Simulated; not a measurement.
The berkelium ion Bk2+ inside a hard spherical wall (all orbitals vanish at R), configuration held at [Rn] 5f9 and not refilled when levels cross. All-electron calculation, scalar-relativistic Kohn-Sham, LDA (Slater exchange, VWN5 correlation), spin-unpolarised, spherical densities, finite nucleus; Fermi nuclear charge, rms radius 5.82 fm (estimated from 0.836 A^(1/3) + 0.57 fm). Program: a radial shooting solver on a logarithmic mesh with Libxc functionals. Eigenvalues in eV, with the zero of energy where the potential of the charges vanishes at infinity; a dash marks a level that is unbound or too diffuse for the functional's potential to be trusted. A positive occupied level is held by the wall or, in an anion where self-interaction has pushed it up, behind a barrier. The pressure on the wall is -dE/dV.

| R (bohr) | E (hartree) | kinetic (hartree) | e(5d) | e(6s) | e(6p) | e(5f) | e(7s, empty) | e(6d, empty) | pressure (GPa) |
|---|---|---|---|---|---|---|---|---|---|
| free | -32031.9413 | 38507.908 | -135.55 | -68.784 | -38.123 | -17.876 | -15.282 | -13.368 | 0 |
| 15 | -32031.9413 | 38507.908 | -135.55 | -68.784 | -38.123 | -17.876 | -15.282 | -13.368 | < 0.0001 |
| 10 | -32031.9413 | 38507.908 | -135.55 | -68.784 | -38.123 | -17.876 | -15.281 | -13.367 | < 0.0001 |
| 8 | -32031.9413 | 38507.909 | -135.54 | -68.783 | -38.122 | -17.875 | -15.257 | -13.356 | 0.00119 |
| 6 | -32031.9404 | 38507.918 | -135.49 | -68.737 | -38.083 | -17.825 | -14.781 | -13.149 | 0.128 |
| 5 | -32031.9333 | 38507.983 | -135.23 | -68.529 | -37.899 | -17.590 | -13.283 | -12.483 | 1.67 |
| 4 | -32031.8617 | 38508.556 | -133.82 | -67.402 | -36.822 | -16.295 | -7.354 | -9.753 | 27.4 |
| 3 | -32031.0411 | 38513.765 | -126.18 | -61.372 | -30.019 | -9.186 | 19.158 | 2.863 | 584 |
| 1.5 | -31974.1782 | 38746.052 | -13.807 | 93.598 | 170.90 | 116.30 | 508.05 | 268.30 | 200000 |

Run times: 9 timed runs behind this needed 0.14 to 0.18 s of wall time each (median 0.17 s), on one thread (processor not recorded).
